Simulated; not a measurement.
Ac, 89 electrons, occupied as [Rn] 7s2 6f1 (not the ground configuration).

Method: Dirac Kohn-Sham, PBE, spin-unpolarised, spherical densities, finite nucleus; open shells fill j = l - 1/2 first; Fermi nuclear charge, rms radius 5.6697 fm; computed with a radial shooting solver on a logarithmic mesh with Libxc functionals.

Energy parts (hartree):
part                       energy
total                 -25773.3096
kinetic                31001.9161
electron-nucleus      -65994.7764
Hartree                 9669.7243
exchange-correlation    -450.1736

Orbitals (lengths in bohr, moments of r in powers of bohr; r(90%) holds 90 % of the orbital's charge):
orbital	occ.	eigenvalue (hartree)	r(90%)	<r^4>	<r>
1s1/2	2	-3923.438	0.0265	2.337e-07	0.01434
2s1/2	2	-723.7510	0.0938	0.00003224	0.05946
2p1/2	2	-697.7017	0.0815	0.00001859	0.04833
2p3/2	4	-578.2862	0.0945	0.00003335	0.05815
3s1/2	2	-180.5910	0.228	0.001150	0.1547
3p1/2	2	-168.6334	0.220	0.0009800	0.1455
3p3/2	4	-141.3674	0.244	0.001502	0.1632
3d3/2	4	-121.9879	0.219	0.0009602	0.1410
3d5/2	6	-116.3616	0.226	0.001087	0.1463
4s1/2	2	-45.00352	0.484	0.02383	0.3376
4p1/2	2	-39.64835	0.488	0.02448	0.3365
4p3/2	4	-32.66433	0.538	0.03630	0.3724
4d3/2	4	-24.01118	0.550	0.03908	0.3710
4d5/2	6	-22.71613	0.566	0.04368	0.3819
4f5/2	6	-11.37813	0.587	0.05057	0.3761
4f7/2	8	-11.05196	0.595	0.05346	0.3817
5s1/2	2	-9.79410	1.01	0.4606	0.7152
5p1/2	2	-7.77557	1.07	0.5672	0.7480
5p3/2	4	-6.20964	1.18	0.8522	0.8280
5d3/2	4	-3.25794	1.38	1.577	0.9449
5d5/2	6	-3.03117	1.43	1.788	0.9744
6s1/2	2	-1.67221	2.27	11.71	1.600
6p1/2	2	-1.10985	2.58	19.51	1.798
6p3/2	4	-0.85911	2.92	31.74	2.026
7s1/2	2	-0.27278	5.65	443.3	3.955
6f5/2	1	-0.01552	23.2	124600	16.45
6f7/2	0	-0.01547	23.2	125700	16.50

The highest occupied level is 6f5/2 at -0.422 eV. The electron density at the nucleus is 4.846e+06 e/bohr^3. The density falls to 0.001 e/bohr^3 at r = 5.16 bohr.

Timing: the run behind this took 0.28 s (wall time) on one thread (processor not recorded).
